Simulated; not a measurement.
A set of 12 reactions (redistribution), with CCSD(T)/CBS values in kJ/mol:

```json
{"reaction": "`CS[SiH2][SeH]` + `F[SiH2][GeH3]` → `CS[SiH2][GeH3]` + `F[SiH2][SeH]`", "ΔE": "-10.2"}
{"reaction": "`[CH3][Al]1[CH2][SiH2]1` + `BN[SiH2]Cl` → `[Cl][Al]1[CH2][SiH2]1` + `BN[SiH2]C`", "ΔE": "-55.7"}
{"reaction": "`[CH3][Al]1[CH2][SiH2]1` + `F[SiH2]O[SiH3]` → `[SiH3][Al]1[CH2][SiH2]1` + `CO[SiH2]F`", "ΔE": "189.5"}
{"reaction": "`[SiH3][O][In]([SH])[Br]` + `NB(Cl)CF` → `[NH2][In]([SH])[Br]` + `FCB(Cl)O[SiH3]`", "ΔE": "15.8"}
{"reaction": "`[CH3][GeH]([NH2])[CH]=O` + `CN[SiH2]O` → `[CH3][GeH]([NH2])[OH]` + `CN[SiH2]C=O`", "ΔE": "57.6"}
{"reaction": "`[OH][Al]1[CH2][CH2]1` + `O[Si]Br` → `[Br][Al]1[CH2][CH2]1` + `O[Si]O`", "ΔE": "-38.5"}
{"reaction": "`[Cl][Al]1[CH2][AlH]1` + `S[SiH](Cl)Cl` → `[CH2]1[AlH][AlH]1` + `S[Si](Cl)(Cl)Cl`", "ΔE": "82.2"}
{"reaction": "`C[SiH2]N[SiH2]O` + `O[SiH2]O[SiH2]S` → `C[SiH](O)N[SiH2]O` + `[SiH3]O[SiH2]S`", "ΔE": "0.5"}
{"reaction": "`[SiH3][O][In]([SH])[Br]` + `[CH3][Cd][OH]` → `[OH][In]([SH])[O][SiH3]` + `[CH3][Cd][Br]`", "ΔE": "-36.9"}
{"reaction": "`O[SiH](O)[AlH2]` + `[SiH3]OB(S)Cl` → `O[SiH]([AlH2])S` + `OB(Cl)O[SiH3]`", "ΔE": "-50.4"}
{"reaction": "`O[SiH](O)[AlH2]` + `F[SiH2]N[SiH](F)F` → `O[SiH](F)[AlH2]` + `O[SiH](F)N[SiH2]F`", "ΔE": "-11.1"}
{"reaction": "`BBBr` + `COB(Cl)OC` → `BB(Cl)OC` + `COBBr`", "ΔE": "-3.7"}
```

Gas-phase electronic energies from the program, PBE0-D4/def2-TZVP geometries. CCSD(T)/CBS is the MP2 limit (def2-TZVPP, def2-QZVPP) plus CCSD(T) − MP2 in def2-TZVPP, frozen cores. This one scheme is used for every species. DFT in def2-TZVPP. B3LYP here is the variant with VWN-RPA as its local correlation; programs differ in this. Elements past krypton have def2 core potentials. For Br, Cd, Ge, In, Se outer-core shells are correlated without core-valence functions, which leaves a few kJ/mol of doubt a bond. Scalar relativity is left out up to krypton. One conformer a species, not always the lowest. Close contacts that the SMILES don't draw, and that count in the energies: S···Al 2.49 Å in `O[SiH]([AlH2])S`.

(1) Give the mean, mean absolute and largest difference (level minus CCSD(T)/CBS, kJ/mol) for: PBE-D4, r2SCAN-D4, PBE0-D4, B3LYP-D4, ωB97M-V, PBE, r2SCAN, MP2/def2-TZVPP, SCS-MP2/def2-TZVPP, CCSD/def2-TZVPP, CCSD(T)/def2-TZVPP, SCS-MP2/def2-QZVPP, HF/CBS(def2), CCSD/CBS(def2). (An estimate is asked.)

The largest T1 diagnostic in the set is 0.016, for `[OH][In]([SH])[O][SiH3]` (customary mark 0.02).

CCSD(T)/CBS is a level of theory with its own doubt, and the functionals carry their triple-zeta basis error, so these figures describe this set and don't rank the functionals.

## Answers

(1) The program gave:
| level | mean | mean absolute | largest |
| --- | --- | --- | --- |
| PBE-D4 | -2.8 | 6.5 | -30.3 |
| r2SCAN-D4 | -1.2 | 2.7 | -12.6 |
| PBE0-D4 | -2.7 | 3.9 | -20.5 |
| B3LYP-D4 | 0.1 | 2.1 | -6.9 |
| ωB97M-V | -0.9 | 2.1 | -9.7 |
| PBE | -2.5 | 6.0 | -30.7 |
| r2SCAN | -1.2 | 2.6 | -12.6 |
| MP2/def2-TZVPP | 1.0 | 2.3 | 11.2 |
| SCS-MP2/def2-TZVPP | 0.9 | 2.0 | 7.6 |
| CCSD/def2-TZVPP | -0.4 | 1.6 | -4.6 |
| CCSD(T)/def2-TZVPP | -0.8 | 1.8 | -5.0 |
| SCS-MP2/def2-QZVPP | 1.5 | 2.1 | 11.4 |
| HF/CBS(def2) | 1.3 | 5.7 | 14.1 |
| CCSD/CBS(def2) | 0.4 | 1.1 | 2.8 |

Wall times of runs on species here (4 to 15 atoms): PBE-D4/def2-TZVPP single point (45 runs), 0.65 to 8.5 s each on 2 to 4 threads, plus one NVIDIA H100 GPU for 3 of the runs; B3LYP-D4/def2-TZVPP single point (45 runs), 0.95 to 13 s each on 2 to 4 threads, plus one NVIDIA H100 GPU for 3 of the runs; B97M-V/def2-TZVPP single point (37 runs), 1.8 to 22 s each on 2 to 4 threads, plus one NVIDIA H100 GPU for one of the runs; MP2/def2-QZVPP single point (43 runs), 3.3 to 72 s each on 2 to 4 threads, plus one NVIDIA H100 GPU for 4 of the runs; CCSD(T)/def2-TZVPP single point (45 runs), 3 s to 9.7 min each on 2 to 4 threads, plus one NVIDIA H100 GPU for 5 of the runs; PBE0-D4/def2-TZVP vibrational analysis (36 runs), 16 s to 5.7 min each on 2 to 4 threads. They ran on various AMD EPYC, Arm Neoverse and Intel Xeon processors (where recorded). Some hosts and some GPUs were shared, and the program was a development build.
